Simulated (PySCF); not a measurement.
## 15N chemical shifts

[PySCF 2.14: PBE0/pcSseg-1 with gauge-including orbitals; coordinates at the GFN2-xTB level; no solvent model; fast rotation and ring inversion assumed for equivalent nuclei; a single conformation; non-relativistic]

Shieldings were converted by a linear fit to measured shifts: 15N (scatter 6.3 ppm rms vs CH3NO2, solution or neat liquid). A few per cent of atoms miss by over 2 rms, more outside the fitted compound classes.

Q: Give the 15N shifts of `CN[Si](C)(C)[SiH2][SiH2]F`, `NCC[SiH2][Si@@H](F)C[SiH3]`.

A: 
```
                  compound                  environment  δ (ppm)
 CN[Si](C)(C)[SiH2][SiH2]F  nitrogen bonded to C, Si, H   -369.2
NCC[SiH2][Si@@H](F)C[SiH3]               amine nitrogen   -349.5
```

Q: Order these by 15N shift, lowest first.
A. C=C(/C=N\C)O[SiH2]OC
B. CC(=O)N[Si](O)(O)OC=O
C. [SiH3]N[Si@@H]1C=CC(O[SiH3])=C1
D. C=C[SiH2]O[Si@@H]1C=C[SiH2]N1
E. CC(C)(N[SiH3])[SiH2][SiH2]F

A: C (-391.0 ppm, nitrogen bonded to 2 Si, H), D (-369.1 ppm, nitrogen bonded to 2 Si, H, in a 5-membered ring), E (-345.9 ppm, nitrogen bonded to C, Si, H), B (-270.3 ppm, amide-type nitrogen), A (-30.3 ppm, imine nitrogen).

Cost: 7 timed runs behind this (PBE0/pcSseg-1 NMR shielding; inputs of 17 to 22 atoms) took 46 to 99 s of wall time each (median 69 s), on one thread of Arm Neoverse N1 or Arm Neoverse V1. The hosts were shared, so the times are rough.
